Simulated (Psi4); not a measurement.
BCl₃ (SMILES ClB(Cl)Cl), singlet, geometry from GFN2-xTB.

Here is a job for Psi4.
```
memory 2 GB

molecule mol {
0 1
B    -0.000129    0.000175   -0.010652
Cl    0.026664    1.722908    0.028970
Cl    1.478870   -0.884263   -0.031397
Cl   -1.505497   -0.838697    0.005559
}

set {
  basis def2-tzvpd
  reference rks
}

energy('b3lyp')
print_variables()
```

### Question
What does this run give for the nuclear repulsion energy, number of basis functions, dipole moment, total energy?

### Answer

* **nuclear repulsion energy**: 232.0026 Eh
* **number of basis functions**: 175
* **dipole moment**: 0.01 D (only because boron sits slightly out of the chlorine plane in this geometry; planar BCl₃ has none by symmetry)
* **total energy**: -1405.6666 Eh
